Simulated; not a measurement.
Results of a calculation; reference values are marked as such.
Pu61+, configuration [Ar] 3d10 4s2 4p3. Level of theory: scalar-relativistic Kohn-Sham, LDA (Slater exchange, VWN5 correlation), spin-polarised, spherical densities, finite nucleus; open shells are filled with parallel spins first (spin-orbit coupling, left out, can overturn this in heavy ions); Fermi nuclear charge, rms radius 5.8948 fm (a radial shooting solver on a logarithmic mesh with Libxc functionals).

Unscreened Slater integrals over Kohn-Sham orbitals (eV). They are taken over the spin-up orbitals. Empty in this configuration: 4d.

\begin{tabular}{lr}
integral & value \\ \hline
F0(4p,4p) & 83.567 \\
F2(4p,4p) & 43.141 \\
F0(4p,4s) & 85.307 \\
G1(4p,4s) & 56.881 \\
F0(4p,3d) & 105.46 \\
F2(4p,3d) & 31.348 \\
G1(4p,3d) & 10.132 \\
G3(4p,3d) & 10.352 \\
F0(4p,3p) & 103.69 \\
F2(4p,3p) & 33.357 \\
G0(4p,3p) & 9.2003 \\
G2(4p,3p) & 11.002 \\
F0(4p,4d) & 84.055 \\
F2(4p,4d) & 42.652 \\
G1(4p,4d) & 52.455 \\
G3(4p,4d) & 33.816 \\
F0(4s,4s) & 87.263 \\
F0(4s,3d) & 108.72 \\
G2(4s,3d) & 10.899 \\
F0(4s,3p) & 106.83 \\
G1(4s,3p) & 11.244 \\
F0(4s,4d) & 85.903 \\
G2(4s,4d) & 42.494 \\
F0(3d,3d) & 187.85 \\
F2(3d,3d) & 96.437 \\
F4(3d,3d) & 62.221 \\
F0(3d,3p) & 175.88 \\
F2(3d,3p) & 84.522 \\
G1(3d,3p) & 91.817 \\
G3(3d,3p) & 60.947 \\
F0(3d,4d) & 107.91 \\
F2(3d,4d) & 33.545 \\
F4(3d,4d) & 17.178 \\
G0(3d,4d) & 10.540 \\
G2(3d,4d) & 13.756 \\
G4(3d,4d) & 10.941 \\
F0(3p,3p) & 169.10 \\
F2(3p,3p) & 84.214 \\
F0(3p,4d) & 105.11 \\
F2(3p,4d) & 33.468 \\
G1(3p,4d) & 8.2441 \\
G3(3p,4d) & 8.7502 \\
F0(4d,4d) & 84.875 \\
F2(4d,4d) & 42.976 \\
F4(4d,4d) & 29.366 \\
\end{tabular}

Derived for the open shells (J is the average intra-shell exchange parameter used in DFT+U). 4p: J = F2/5 = 8.628 eV.

Timing: the run behind this took 0.19 s (wall time) on one thread (processor not recorded).
